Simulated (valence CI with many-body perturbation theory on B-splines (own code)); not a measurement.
Ts XLV: magnetic and hyperfine properties of the levels

Method: valence CI with perturbative core correlation (CI+MBPT): five valence electrons over a frozen Dirac-Fock core [Xe] 4f14, radial functions for each j: 7 s, 7 p, 8 d, 6 f, 4 g, 1 h, with the one-electron correlation potential Σ1, the two-electron term Σ2, the three-electron term Σ3, Breit, model QED; selected CI, second order for the rest, scaled by the run's own slope (own B-spline code, finite nucleus).

No measured spectrum was set against this ion. As an estimate, large intervals hold to a few tenths of a per cent, small ones and those within an open d or f shell to about a per cent. Excitations out of the core, of the other parity, are not computed and may begin above about 145 eV (a cautious bound); beyond it only levels of the ground parity were kept, without lifetimes. The start configuration was taken from a lighter ion of the sequence.

A/g_I is the dipole constant over the nuclear g factor μ/I (μ in nuclear magnetons, uniformly magnetised nucleus), B/Q the quadrupole constant per barn. Both hold the static response of the core; the bare values leave it out. Large factors of s and p1/2 electrons are usually good to 5 to 10 %; those of open d and f shells near neutrality can be off by tens of per cent, and small factors of p3/2, d and f electrons come from cancelling terms and can be off by a factor of two or in sign, in half-filled shells by more. B is blank for J = 1/2, where it vanishes, and for nearly pure S terms. Energies count from the lowest level.

Levels are named by their leading jj configuration (3d3/2^4 stands for four electrons in 3d with j = 3/2), which in mixed levels can hold well under half, so a name can repeat and another be missing. Letters in brackets count levels of one name in rising energy.

```tsv
Level	E (eV)	g	A/g_I (MHz)	A/g_I bare	B/Q (MHz/b)	B/Q bare
(5d3/2^4 5d5/2) J=5/2	0.00	1.230	10600	16200	38200	33600
(5d3/2^3 5d5/2^2) J=5/2 [a]	47.00	1.324	2280	8120	10500	8710
(5d3/2^3 5d5/2^2) J=7/2 [a]	50.95	1.176	13600	18000	48600	44400
(5d3/2^3 5d5/2^2) J=3/2 [a]	51.54	1.116	20400	25400	35600	32500
(5d3/2^3 5d5/2^2) J=11/2	51.98	1.094	21000	25200	-11400	-12300
(5d3/2^3 5d5/2^2) J=9/2	53.58	1.132	17700	22100	44800	40700
(5d3/2^3 5d5/2^2) J=5/2 [b]	54.84	1.122	18700	23100	-4360	-3660
(5d3/2^3 5d5/2^2) J=7/2 [b]	56.22	1.056	24300	28300	-54700	-50200
(5d3/2^3 5d5/2^2) J=1/2	56.42	1.699	-25400	-15600		
(5d3/2^3 5d5/2^2) J=3/2 [b]	62.70	0.814	43500	45500	-51600	-47400
(5d3/2^2 5d5/2^3) J=5/2 [a]	97.47	1.352	-1430	3820	1110	1030
(5d3/2^2 5d5/2^3) J=7/2 [a]	100.75	1.213	10700	15400	-241	-214
(5d3/2^2 5d5/2^3) J=11/2	101.41	1.099	20300	24300	107	126
(5d3/2^2 5d5/2^3) J=9/2 [a]	101.83	1.147	16300	20600	-2030	-1860
(5d3/2^2 5d5/2^3) J=1/2 [a]	103.05	0.411	78600	78900		
(5d3/2^2 5d5/2^3) J=13/2	103.62	1.072	22600	26500	-82.0	-37.0
(5d3/2^2 5d5/2^3) J=3/2 [a]	103.90	1.160	15400	19900	-257	-364
(5d3/2^2 5d5/2^3) J=5/2 [b]	104.13	1.020	26800	30400	-2480	-2140
(5d3/2^2 5d5/2^3) J=9/2 [b]	106.40	1.108	19600	23700	587	558
(5d3/2^2 5d5/2^3) J=7/2 [b]	107.03	0.988	29700	33100	-937	-792
(5d3/2^2 5d5/2^3) J=5/2 [c]	107.41	1.057	23800	27600	1690	1410
(5d3/2^2 5d5/2^3) J=3/2 [b]	107.43	0.872	39200	41800	2490	2400
(5d3/2^2 5d5/2^3) J=1/2 [b]	109.60	1.738	-32600	-24400		
(5d3/2^2 5d5/2^3) J=7/2 [c]	110.05	1.031	26000	29700	235	160
(5d3/2^2 5d5/2^3) J=9/2 [c]	112.96	1.105	19800	23900	5450	5200
(5d3/2^2 5d5/2^3) J=3/2 [c]	117.43	1.182	13300	17900	-4650	-4330
(5d3/2^2 5d5/2^3) J=5/2 [d]	119.26	1.180	13500	18000	4290	4120
(5d3/2 5d5/2^4) J=5/2 [a]	152.18	1.271	4730	9170	-12200	-10400
(5d3/2 5d5/2^4) J=7/2 [a]	155.63	1.184	13200	17800	-50900	-46600
(5d3/2 5d5/2^4) J=3/2 [a]	156.33	1.041	23700	26500	-36500	-33300
(5d3/2 5d5/2^4) J=11/2	156.67	1.080	21700	25400	11100	12100
(5d3/2 5d5/2^4) J=9/2	158.52	1.122	18200	22200	-48400	-44100
(5d3/2 5d5/2^4) J=5/2 [b]	159.96	1.113	18900	22900	6850	6090
(5d3/2 5d5/2^4) J=7/2 [b]	161.05	1.032	25600	28900	58000	53200
(5d3/2 5d5/2^4) J=1/2	162.56	1.470	-15900	-12800		
(5d3/2 5d5/2^4) J=3/2 [b]	168.55	0.847	42300	45200	55100	50800
(5d5/2^5) J=5/2	209.74	1.172	13200	17000	-44200	-39400
```

The calculation behind this took 7.3 min of wall time on one thread of Intel Xeon at 2.3 GHz. The host was shared with other jobs.
